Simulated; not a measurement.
Isolated molecules relaxed with PBE0-D4/def2-TZVP; ΔE leaves out vibrations. CBS: MP2 limit from def2 TZ/QZ plus the TZ coupled-cluster correction, frozen cores. Functionals use def2-TZVPP. For Ga outer-core shells are correlated without core-valence functions, which leaves a few kJ/mol of doubt a bond. Scalar relativity is left out up to krypton. One conformer a species, not always the lowest.

Consider the redistribution: `OB[CH2][AlH2]` + `C[N](C)[GaH2]` → `O[BH][GaH2]` + `CN(C)[CH2][AlH2]`.

`OB[CH2][AlH2]`:

Z-matrix (Å, degrees):
```
C
B 1 1.538
Al 1 1.960 2 109.3
H 1 1.096 2 111.3 3 -115.4
H 1 1.094 2 113.3 3 118.7
O 2 1.366 1 119.2 3 -89.5
H 2 1.206 1 122.1 3 87.3
H 3 1.588 1 120.1 2 -67.9
H 3 1.587 1 120.1 2 113.0
H 6 0.959 2 112.9 1 178.5
```

`C[N](C)[GaH2]`:

Z-matrix (Å, degrees):
```
C
N 1 1.440
H 1 1.092 2 110.8
H 1 1.100 2 111.5 3 120.2
H 1 1.100 2 111.5 3 -120.2
C 2 1.440 1 112.9 3 180.0
Ga 2 1.820 1 123.6 3 -0.0
H 6 1.092 2 110.8 1 180.0
H 6 1.100 2 111.6 1 59.8
H 6 1.100 2 111.6 1 -59.8
H 7 1.561 2 116.1 1 -180.0
H 7 1.561 2 116.1 1 0.0
```

`O[BH][GaH2]`:

Cartesian coordinates in Å:
```
O -1.454 0.849 0.324
B -0.189 0.706 -0.138
Ga 0.765 -1.157 0.044
H -1.815 1.732 0.202
H 0.347 1.666 -0.642
H 1.649 -1.538 1.294
H 0.697 -2.258 -1.085
```

`CN(C)[CH2][AlH2]`:

Cartesian coordinates in Å:
```
C 0.259 0.733 -1.216
N 0.321 0.474 0.201
C 1.690 0.457 0.662
C -0.387 -0.741 0.555
Al -2.328 -0.715 0.233
H 0.727 -0.070 -1.818
H 0.771 1.669 -1.451
H -0.782 0.836 -1.536
H 2.281 -0.359 0.204
H 1.715 0.323 1.745
H 2.179 1.405 0.424
H 0.072 -1.644 0.096
H -0.283 -0.906 1.638
H -3.084 0.566 -0.324
H -3.154 -2.027 0.588
```

```json
{"level": "PBE-D4", "ΔE (kcal/mol)": "43.5", "difference from CCSD(T)/CBS": "-2.1"}
{"level": "r2SCAN-D4", "ΔE (kcal/mol)": "46.5", "difference from CCSD(T)/CBS": "0.9"}
{"level": "revPBE", "ΔE (kcal/mol)": "43.3", "difference from CCSD(T)/CBS": "-2.3"}
{"level": "r2SCANh", "ΔE (kcal/mol)": "46.3", "difference from CCSD(T)/CBS": "0.7"}
{"level": "CAM-B3LYP", "ΔE (kcal/mol)": "44.8", "difference from CCSD(T)/CBS": "-0.8"}
{"level": "MP2/def2-TZVPP", "ΔE (kcal/mol)": "47.9", "difference from CCSD(T)/CBS": "2.3"}
{"level": "HF/def2-QZVPP", "ΔE (kcal/mol)": "44.5", "difference from CCSD(T)/CBS": "-1.1"}
{"level": "SCS-MP2/def2-QZVPP", "ΔE (kcal/mol)": "46.7", "difference from CCSD(T)/CBS": "1.1"}
{"level": "MP2/CBS(def2)", "ΔE (kcal/mol)": "48.0", "difference from CCSD(T)/CBS": "2.4"}
{"level": "CCSD/CBS(def2)", "ΔE (kcal/mol)": "45.2", "difference from CCSD(T)/CBS": "-0.4"}
{"level": "CCSD(T)/CBS", "ΔE (kcal/mol)": "45.6", "difference from CCSD(T)/CBS": "0"}
```

Largest T1 diagnostic among the species: 0.015.

Leaving LDA and LC-ωPBE aside and taking each functional with its dispersion term where it has one, the values, not all of them listed here, spread over 3.9 kcal/mol, from revPBE-D4 to r2SCAN-D4. LDA lies +0.9 kcal/mol from PBE without D4. At CCSD(T), def2-SVP lies +0.8 kcal/mol from the extrapolated value and def2-TZVPP −0.1 kcal/mol. In def2-TZVPP, CCSD(T) changes the Hartree–Fock value by +1.3 kcal/mol (the triples alone add +0.4 kcal/mol) and MP2 changes it by +3.6 kcal/mol.

CCSD(T)/CBS has its own doubt, a few kJ/mol and more with outer-core shells, so smaller differences from it don't rank the levels.

Wall-clock times of runs on species here (7 to 15 atoms): revPBE-D4/def2-TZVPP single point (4 runs), 2.7 to 4.1 s each; PBE0-D4/def2-TZVPP single point (4 runs), 2.8 to 7.5 s each; r2SCAN-D4/def2-TZVPP single point (4 runs), 3.8 to 7.5 s each; CCSD(T)/def2-SVP single point (4 runs), 3.7 to 12 s each; PBE0-D4/def2-TZVP relaxation (4 runs), 25 s to 3 min each; PBE0-D4/def2-TZVP vibrational analysis (4 runs), 2.5 to 5.3 min each. They ran on 2 to 4 threads of various Arm Neoverse and Intel Xeon processors (where recorded). Some hosts were shared, and the program was a development build.
